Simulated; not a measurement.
Reactions of `CO[SiH2][Si](O)(O)F`.

Calculated with an electronic-structure code (gas phase, PBE0-D4/def2-TZVP geometries, no zero-point term in ΔE). CBS: MP2 limit from def2 TZ/QZ plus the TZ coupled-cluster correction, frozen cores. This one scheme is used for every species. DFT in def2-TZVPP. For Se outer-core shells are correlated without core-valence functions, which leaves a few kJ/mol of doubt a bond. Scalar relativity is left out up to krypton. Each species was taken in one conformer, which may not be the lowest.

| reaction | ωB97X-V (kcal/mol) | ωB97M-V (kcal/mol) | B2PLYP (kcal/mol) | PBE-D4 (kcal/mol) |
| --- | --- | --- | --- | --- |
| `CO[SiH2][Si](O)(O)F` + `BN` → `BN[SiH2]OC` + `O[SiH](O)F` | -15.8 | -17.6 | -17.6 | -11.3 |
| `CO[SiH2][Si](O)(O)F` + `CCO` → `CCO[SiH2]OC` + `O[SiH](O)F` | -30.6 | -32.3 | -32.6 | -25.5 |
| `CO[SiH2][Si](O)(O)F` + `F[SiH](F)S` → `CO[SiH2]S[SiH](F)F` + `O[SiH](O)F` | -21.0 | -22.9 | -21.2 | -18.6 |
| `CO[SiH2][Si](O)(O)F` + `C[SeH]` → `CO[SiH2][Se]C` + `O[SiH](O)F` | -19.4 | -21.3 | -20.6 | -18.3 |

(1) Give the CCSD(T)/CBS values in the same order. (Best estimate.)

Largest T1 diagnostic: 0.012, for `BN`.

## Answers

(1) The calculation gave: -17.6, -31.9, -22.3, -21.8 kcal/mol.

Wall-clock times of runs on species here: PBE0-D4/def2-TZVP vibrational analysis (6 runs), 9 to 78 s each. They ran on 2 to 3 threads (processor not recorded), plus one NVIDIA H100 GPU for one of the runs. Some shared GPUs; development build.
